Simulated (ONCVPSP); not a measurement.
**berkelium (Bk): ONCV pseudisation with BLYP, scalar-relativistic reference atom.**

The input file (ONCVPSP 4.0.1):

```
# ATOM AND REFERENCE CONFIGURATION
# atsym  z   nc   nv     iexc    psfile
  Bk 97.00   13    4  -106131      upf
#
#   n    l    f
    1    0    2.00
    2    0    2.00
    2    1    6.00
    3    0    2.00
    3    1    6.00
    3    2   10.00
    4    0    2.00
    4    1    6.00
    4    2   10.00
    4    3   14.00
    5    0    2.00
    5    1    6.00
    5    2   10.00
    5    3    9.00
    6    0    2.00
    6    1    6.00
    7    0    2.00
#
# PSEUDOPOTENTIAL AND OPTIMIZATION
# lmax
    3
#
#   l,   rc,      ep,       ncon, nbas, qcut
    0    2.55    0.00    4    8    4.40
    1    2.40    0.00    3    7    6.10
    2    2.55    0.24    4    7    3.80
    3    1.45    0.00    3    7   14.10
#
# LOCAL POTENTIAL
# lloc, lpopt,  rc(5),   dvloc0
    4    2    1.20    0.00
#
# VANDERBILT-KLEINMAN-BYLANDER PROJECTORs
# l, nproj, debl
    0    2    2.80
    1    2    2.20
    2    2    0.70
    3    2    2.80
#
# MODEL CORE CHARGE
# icmod, fcfact, rcfact
    3    3.00    1.05
#
# LOG DERIVATIVE ANALYSIS
# epsh1, epsh2, depsh
   -3.00    5.00    0.02
#
# OUTPUT GRID
# rlmax, drl
    6.00    0.01
#
# TEST CONFIGURATIONS
# ncnf
    4
# nvcnf
#   n    l    f
    4
    5    3    9.00
    6    0    2.00
    6    1    6.00
    7    0    1.00
#
    4
    5    3    9.00
    6    0    2.00
    6    1    6.00
    7    0    0.00
#
    4
    5    3    8.00
    6    0    2.00
    6    1    6.00
    7    0    0.00
#
    5
    5    3    8.00
    6    0    2.00
    6    1    6.00
    7    0    1.00
    6    2    1.00
#
```

Command:

```bash
oncvpsp.x < Bk.dat > Bk.out
```

Output (shortened: citation, most of the input echo, consistency checks and plot data are left out):

```
ONCVPSP  (Optimized Norm-Conservinng Vanderbilt PSeudopotential)
scalar-relativistic version 4.0.1

#   n    l    f        energy (Ha)
    1    0    2.00    -4.8649713E+03
    2    0    2.00    -9.2848917E+02
    2    1    6.00    -7.5487606E+02
    3    0    2.00    -2.3832248E+02
    3    1    6.00    -1.9078305E+02
    3    2   10.00    -1.5316464E+02
    4    0    2.00    -6.2537392E+01
    4    1    6.00    -4.7061974E+01
    4    2   10.00    -3.2749170E+01
    4    3   14.00    -1.7999033E+01
    5    0    2.00    -1.4170324E+01
    5    1    6.00    -9.2650284E+00
    5    2   10.00    -4.4511237E+00
    5    3    9.00    -1.2270042E-01
    6    0    2.00    -1.9939508E+00
    6    1    6.00    -8.6446980E-01
    7    0    2.00    -1.4159409E-01

Reference configufation results
  iterations    44
  all-electron total energy (Ha)   -3.20788019D+04

Begin loop to  construct optimized pseudo wave functions
and semi-local pseudopoentials for all angular momenta

Calculating optimized projector #   1

 for l=   0

    Fraction of norm inside rc  0.989400
    Optimizing pswf for qcut=   4.40 a_B^-1,  ecut=   9.67 Ha
    Residual kinetic energy error=  5.57D-06 Ha

    Energy error per electron        Cutoff
         Ha          eV             Ha
         0.01000     0.27211        3.00
         0.00100     0.02721        4.04
         0.00010     0.00272        7.07
         0.00001     0.00027        9.35

Calculating optimized projector #   2

 for l=   0

    Fraction of norm inside rc  0.132138
    Optimizing pswf for qcut=   4.40 a_B^-1,  ecut=   9.67 Ha
    Residual kinetic energy error=  2.94D-05 Ha

    Energy error per electron        Cutoff
         Ha          eV             Ha
         0.01000     0.27211        2.37
         0.00100     0.02721        5.01
         0.00010     0.00272        8.49
         0.00001     0.00027       17.58

   Wellstate for l =  1  n =  8
     eigenvalue =   1.3355
     asymptotic potential =   1.8355
     half-point radius =  4.4900

Calculating optimized projector #   1

 for l=   1

    Fraction of norm inside rc  0.887074
    Optimizing pswf for qcut=   6.10 a_B^-1,  ecut=  18.59 Ha
    Residual kinetic energy error=  1.69D-07 Ha

    Energy error per electron        Cutoff
         Ha          eV             Ha
         0.01000     0.27211        4.32
         0.00100     0.02721       10.05
         0.00010     0.00272       13.10
         0.00001     0.00027       15.26

Calculating optimized projector #   2

 for l=   1

    Fraction of norm inside rc  0.155235
    Optimizing pswf for qcut=   6.10 a_B^-1,  ecut=  18.59 Ha
    Residual kinetic energy error=  7.27D-07 Ha

    Energy error per electron        Cutoff
         Ha          eV             Ha
         0.01000     0.27211        4.76
         0.00100     0.02721       11.47
         0.00010     0.00272       14.48
         0.00001     0.00027       16.42

WARNING wellstate: moderately localized bound state found for n= 6 l=  2
WARNING scattering state with energy  0.05000000
WARNING will be used for the first projector

   Wellstate for l =  2  n =  6
     eigenvalue =   0.0500
     asymptotic potential =   0.5500
     half-point radius =  3.9882

   Wellstate for l =  2  n =  7
     eigenvalue =   0.7500
     asymptotic potential =   1.2500
     half-point radius =  4.6240

Calculating optimized projector #   1

 for l=   2

    Fraction of norm inside rc  0.554160
    Optimizing pswf for qcut=   3.81 a_B^-1,  ecut=   7.25 Ha
    Residual kinetic energy error=  9.44D-05 Ha

    Energy error per electron        Cutoff
         Ha          eV             Ha
         0.01000     0.27211        4.36
         0.00100     0.02721        5.96
         0.00010     0.00272        7.31
         0.00001     0.00027       11.21

Calculating optimized projector #   2

 for l=   2

    Fraction of norm inside rc  0.262134
    Optimizing pswf for qcut=   3.81 a_B^-1,  ecut=   7.25 Ha
    Residual kinetic energy error=  2.44D-04 Ha

    Energy error per electron        Cutoff
         Ha          eV             Ha
         0.01000     0.27211        4.68
         0.00100     0.02721        6.41
         0.00010     0.00272        7.85
         0.00001     0.00027       15.57

   Wellstate for l =  3  n =  7
     eigenvalue =   2.6773
     asymptotic potential =   3.1773
     half-point radius =  3.4332

Calculating optimized projector #   1

 for l=   3

    Fraction of norm inside rc  0.720545
    Optimizing pswf for qcut=  14.11 a_B^-1,  ecut=  99.54 Ha
    Residual kinetic energy error=  3.11D-07 Ha

    Energy error per electron        Cutoff
         Ha          eV             Ha
         0.01000     0.27211       51.12
         0.00100     0.02721       61.39
         0.00010     0.00272       70.30
         0.00001     0.00027       77.68

Calculating optimized projector #   2

 for l=   3

    Fraction of norm inside rc  0.073930
    Optimizing pswf for qcut=  14.11 a_B^-1,  ecut=  99.54 Ha
    Residual kinetic energy error=  4.13D-09 Ha

    Energy error per electron        Cutoff
         Ha          eV             Ha
         0.01000     0.27211       48.04
         0.00100     0.02721       60.48
         0.00010     0.00272       70.94
         0.00001     0.00027       79.35

Construct Vanderbilt / Kleinmman-Bylander projectors

B matrix Hermiticity error, ll=   0
   1   2    1.9547E-04

  Orthonormal projector coefficients  7.1544E+00  1.4176E+00

B matrix Hermiticity error, ll=   1
   1   2   -2.5320E-04

  Orthonormal projector coefficients  6.8223E+00  1.0535E+00

B matrix Hermiticity error, ll=   2
   1   2    6.0963E-05

  Orthonormal projector coefficients  4.4034E+00  3.8463E-01

B matrix Hermiticity error, ll=   3
   1   2   -5.2946E-04

  Orthonormal projector coefficients -1.1487E+01 -2.9395E+00

Model core correction analysis
  based on d2Exc/dn_idn_j

d2excae - all-electron derivatives

   -1.430985D-02   -1.407221D-02   -1.067841D-02   -2.138734D-03
   -1.407211D-02   -2.031237D-02   -1.606038D-02   -1.425599D-03
   -1.067829D-02   -1.606034D-02   -1.802018D-02   -3.525465D-03
   -2.138452D-03   -1.425510D-03   -3.524972D-03   -2.019894D-02

d2excps - pseudofunction derivatives with no core correction

   -2.537217D-02   -2.335813D-02   -1.494671D-02   -2.695383D-03
   -2.335769D-02   -2.834827D-02   -1.614643D-02   -2.206810D-03
   -1.494665D-02   -1.614637D-02   -1.895819D-02   -3.592318D-03
   -2.695125D-03   -2.206552D-03   -3.591826D-03   -2.027976D-02

rms 2nd derivative error    4.991170E-03

rmatch, rhocmatch    1.0039   12.5986

Teter function model core charge with specified parameters

d2excps - pseudofunction derivatives with core correction

   -2.283734D-02   -2.045760D-02   -1.445115D-02   -2.465117D-03
   -2.045767D-02   -2.125971D-02   -1.548347D-02   -1.614844D-03
   -1.445108D-02   -1.548338D-02   -1.875493D-02   -3.546707D-03
   -2.464848D-03   -1.614757D-03   -3.546216D-03   -2.022952D-02

rms 2nd derivative error    3.401504E-03

Pseudoatom total energy -111.579353

Diagnostic tests using Vanderbilt-Kleinman-Bylander pseudopotentials
  1 or more projectors used as specified by nproj input data

   l    rcore       rmatch      e in        delta e   norm test  slope test

   0   2.5525368   2.6300373  -1.9939508   0.0000007   1.0001749   1.0001590
   0   2.5525368   2.6300373  -0.1415941   0.0000004   1.0000216   1.0000180

   1   2.4043196   2.4773200  -0.8644698   0.0000003   1.0000989   1.0001028
   1   2.4043196   2.4773200   1.3355302   0.0000400   1.0001967   1.0001967

   2   2.5525368   2.6300373   0.0500000   0.0000011   1.0000743   1.0000743
   2   2.5525368   2.6300373   0.7500000   0.0000006   1.0001658   1.0001658

   3   1.4546611   1.4988277  -0.1227004  -0.0000037   1.0002123   1.0001894
   3   1.4546611   1.4988277   2.6772996   0.0000744   1.0005203   1.0005203

 Testing for bound ghosts
   n   l    E NL Schr. Eq   E Basis Diag.   E Cutoff

   1   0       -1.993950       -1.993940     40.83
   2   0       -0.141594       -0.131858     40.83

   2   1       -0.864470       -0.864454     38.71

   3   2       -0.029197       -0.017778     39.53

   4   3       -0.122704       -0.119150    140.01

 Testing for highly-localized positive-energy ghosts
       l    <radius>/rc     E Basis Diag.   E Cutoff

       0        0.407137        1.304310     40.83  WARNING - GHOST(+)

Test configuration 0

   n   l     f        eae           eps        diff
   1   0  2.0000-4864.97125552
   2   0  2.0000 -928.48917479
   2   1  6.0000 -754.87606060
   3   0  2.0000 -238.32247579
   3   1  6.0000 -190.78305033
   3   2 10.0000 -153.16464153
   4   0  2.0000  -62.53739246
   4   1  6.0000  -47.06197382
   4   2 10.0000  -32.74917037
   4   3 14.0000  -17.99903321
   5   0  2.0000  -14.17032398
   5   1  6.0000   -9.26502845
   5   2 10.0000   -4.45112366
   5   3  9.0000   -0.12270042   -0.12270411   -3.69D-06
   6   0  2.0000   -1.99395075   -1.99395002    7.32D-07
   6   1  6.0000   -0.86446980   -0.86446951    2.94D-07
   7   0  2.0000   -0.14159409   -0.14159369    4.00D-07

    Total energies and differences
      AE_ref= -3.20788019D+04  AE_tst= -3.20788019D+04  dif=  0.00D+00
      PS_ref= -1.11579353D+02  PS_tst= -1.11579353D+02  dif=  3.13D-13
      PSP excitation error= -3.13D-13

Test configuration 1

   n   l     f        eae           eps        diff
   1   0  2.0000-4865.21264450
   2   0  2.0000 -928.72958059
   2   1  6.0000 -755.11648878
   3   0  2.0000 -238.56201389
   3   1  6.0000 -191.02258450
   3   2 10.0000 -153.40420122
   4   0  2.0000  -62.77706949
   4   1  6.0000  -47.30167295
   4   2 10.0000  -32.98886144
   4   3 14.0000  -18.23863144
   5   0  2.0000  -14.41011855
   5   1  6.0000   -9.50504157
   5   2 10.0000   -4.69154801
   5   3  9.0000   -0.36365370   -0.36391160   -2.58D-04
   6   0  2.0000   -2.23672112   -2.23639714    3.24D-04
   6   1  6.0000   -1.10668155   -1.10638116    3.00D-04
   7   0  1.0000   -0.34213308   -0.34210616    2.69D-05

    Total energies and differences
      AE_ref= -3.20788019D+04  AE_tst= -3.20785626D+04  dif=  2.39D-01
      PS_ref= -1.11579353D+02  PS_tst= -1.11339897D+02  dif=  2.39D-01
      PSP excitation error= -1.70D-04

Test configuration 2

   n   l     f        eae           eps        diff
   1   0  2.0000-4865.49226144
   2   0  2.0000 -929.00768574
   2   1  6.0000 -755.39462107
   3   0  2.0000 -238.83883415
   3   1  6.0000 -191.29939654
   3   2 10.0000 -153.68105132
   4   0  2.0000  -63.05405447
   4   1  6.0000  -47.57868073
   4   2 10.0000  -33.26585211
   4   3 14.0000  -18.51548896
   5   0  2.0000  -14.68715118
   5   1  6.0000   -9.78233620
   5   2 10.0000   -4.96932268
   5   3  9.0000   -0.64133400   -0.64210088   -7.67D-04
   6   0  2.0000   -2.51682280   -2.51639445    4.28D-04
   6   1  6.0000   -1.38457286   -1.38384106    7.32D-04

    Total energies and differences
      AE_ref= -3.20788019D+04  AE_tst= -3.20781102D+04  dif=  6.92D-01
      PS_ref= -1.11579353D+02  PS_tst= -1.10887222D+02  dif=  6.92D-01
      PSP excitation error= -4.61D-04

Test configuration 3

psatom: WARNING lschvkbb convergence error n,l,iter=   4   3   3
ea(ii),et,emin,emax -1.227041E-01 -1.349745E-01 -1.349745E-01 -1.349745E-01
run_config: WARNING for fully non-local PS atom, stg. 1
 WARNING no output for configuration 4

Test configuration 4

   n   l     f        eae           eps        diff
   1   0  2.0000-4865.39130897
   2   0  2.0000 -928.91621954
   2   1  6.0000 -755.30265889
   3   0  2.0000 -238.75949191
   3   1  6.0000 -191.22009431
   3   2 10.0000 -153.60118180
   4   0  2.0000  -62.97319600
   4   1  6.0000  -47.49742828
   4   2 10.0000  -33.18459039
   4   3 14.0000  -18.43551500
   5   0  2.0000  -14.60359476
   5   1  6.0000   -9.69490167
   5   2 10.0000   -4.87367585
   5   3  8.0000   -0.50861740   -0.50799845    6.19D-04
   6   0  2.0000   -2.36735017   -2.37973642   -1.24D-02
   6   1  6.0000   -1.20712602   -1.20807498   -9.49D-04
   7   0  1.0000   -0.36936785   -0.37022066   -8.53D-04
   6   2  1.0000   -0.28374201   -0.28253603    1.21D-03

    Total energies and differences
      AE_ref= -3.20788019D+04  AE_tst= -3.20783874D+04  dif=  4.15D-01
      PS_ref= -1.11579353D+02  PS_tst= -1.11166035D+02  dif=  4.13D-01
      PSP excitation error=  1.24D-03
```

The run took about 7.9 s on one core of a shared server CPU.
